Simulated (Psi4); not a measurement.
F₄Ti, charge -1, doublet, at a GFN2-xTB geometry (such geometries of metal compounds can be far from the true shape) (the multiplicity is a formal guess) (a gas-phase anion, which may not be bound at this level). Base run: PBE0/3-21G in Psi4.

Here is a job for Psi4.
```
memory 2 GB

molecule {
-1 2
  Ti   -0.00000000   -0.00000000   -0.00000000
  F     1.24118707    0.52094629   -1.19108730
  F     1.05052930   -0.83865025    1.19317781
  F    -1.25479205   -0.63428937   -1.11972909
  F    -1.03692432    0.95199333    1.11763858
}

set basis 3-21g
set reference uks

energy('pbe0')
print_variables()
```

The base run was repeated with changes; each row names its change, and settings that it needs were set with it.

```tsv
change	ΔE vs base (eV)	<S^2>	SCF cycles
base	0.00	0.752	9
charge = -1; multiplicity = 4	7.26	3.756	13
charge = 1; multiplicity = 2	14.46	0.779	13
charge = -1; multiplicity = 6	14.65	8.760	32
charge = -2; multiplicity = 1	5.54	0.000	12
charge = 0; multiplicity = 3	6.06	2.009	11
charge = 0; multiplicity = 1	0.89	0.000	9
```

Open shells are given as the SCF converged; they aren't shown to be the lowest states, and a large step between rows can be another state.

All states are at the same geometry, so the differences are vertical. Another spin state of an ion may lie lower. Anions depend strongly on diffuse functions, and one that lies above the neutral species isn't bound at this level. A row whose <S^2> is well above S(S+1) is a mixture of spin states.
